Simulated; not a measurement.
Reading a saddle point

A first-order saddle point of CH$_{9}$NSSi, closed shell, PBE0-D4/def2-TZVP, with one imaginary mode of 166i cm⁻¹:

```
13
angstrom
Si -0.7825 0.2255 0.0273
S 1.1140 -1.8817 0.5168
H -1.7119 -0.8977 0.2442
H -1.6484 1.3018 -0.5781
C 0.1511 1.0601 1.4006
H 0.8677 -0.8585 -1.1057
N 0.2270 -0.0678 -1.5228
H 0.3065 -2.8793 0.1223
H 1.1841 1.2490 1.0980
H -0.3145 2.0121 1.6650
H 0.1934 0.4012 2.2680
H -0.3318 -0.4130 -2.2983
H 0.7453 0.7482 -1.8375
```

Program: an electronic-structure code. Basis: def2-TZVPP and def2-QZVPP. Cores are frozen in the correlated methods. Extrapolation: Hartree–Fock as exp(−7.88 √X), correlation as X^−2.97.

(1) Which contacts change along the imaginary mode, and what lies on either side? (A judgement: the text doesn't fix the answer.)

(2) Which side is lower, and how far does the saddle lie above each? (An estimate is asked for; the value comes from the calculation.)

T1 diagnostic: at most 0.011.

Results:

(1) Computed: The step is CH₆SSi ([CH3][SiH2][SH]) + NH₃ → CH₇NSi ([CH3][SiH2][NH2]) + H₂S, with the molecules in contact on both sides. Shortening one way: Si1–N7, S2–H6; lengthening the same way: Si1–S2, H6–N7.
| pair | one side (Å) | saddle (Å) | other side (Å) |
| --- | --- | --- | --- |
| Si1–N7 | 3.15 | 1.87 | 1.74 |
| S2–H6 | 3.32 | 1.93 | 1.36 |
| Si1–S2 | 2.15 | 2.88 | 4.16 |
| H6–N7 | 1.01 | 1.10 | 2.18 |

(2) The calculation gives: The side with Si1–S2, H6–N7 short is lower by 14.2 kJ/mol; the saddle lies 103.9 kJ/mol above it and 89.7 kJ/mol above the other (CCSD(T) at an estimated basis limit (MP2 extrapolated from triple and quadruple zeta, plus CCSD(T) − MP2 in triple zeta); electronic energies).

Labels in which every atom is bracketed show which atoms are joined, not bond orders.

For scale, one of the runs: CCSD(T)/def2-TZVPP, 272 basis functions, launched by `dft run in.yaml --threads 8 --pin off --events-out ev --progress --plain --max-ram 19148MiB`. Time: 26 s of wall clock on 8 CPU threads of an AMD EPYC 9R45; the host was shared. Peak host memory: 6.9 GiB.
